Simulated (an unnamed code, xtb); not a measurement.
One start relaxed at several levels (xtb for GFN2-xTB, else the unnamed code in def2-TZVP with def2 ECPs; the unnamed code runs restricted): TaF5 (intended: SMILES [F][Ta]([F])([F])([F])[F]), bond Ta1-F2 stretched by 1.4 A.

```xyz
6

Ta    -0.1237    -0.1941     0.0220
F      1.5949     2.4777    -0.3326
F     -1.0899    -1.6915     0.2331
F     -1.3911     0.7369     0.9348
F     -0.2450    -0.3690    -1.7827
F      1.2549    -0.9601     0.9252
```
Charge 0, spin multiplicity 1.

Bonds are judged by distance (1.2 times the sum of covalent radii, 1.32 for bridging hydrogen, 1.5 where pieces are held stiffly; atoms across a flat four-ring of two O, N, S or halogen bridges, and doubly bridged s-block atoms, are not joined).

```
level     first stationary point  lowering from it (kcal/mol)  final structure  point group  F–Ta bonds (Å)  lowest mode (cm⁻¹)  rough cost (core-s, shared machine)
--------  ----------------------  ---------------------------  ---------------  -----------  --------------  ------------------  -----------------------------------
GFN2-xTB                 minimum                          0.0       same bonds          D3h  1.796 to 1.818                 106                                    -
PBE                      minimum                          0.0       same bonds          D3h  1.865 to 1.895                 101                                  200
PBE0                     minimum                          0.0       same bonds          D3h             [?]                 [?]                                  300
```

### Question
Estimate the withheld PBE0 entries.

### Answer

- PBE0, F–Ta bonds (Å): 1.846 to 1.876
- PBE0, lowest mode (cm⁻¹): 104

Spin–orbit coupling is left out, which matters for heavy atoms.
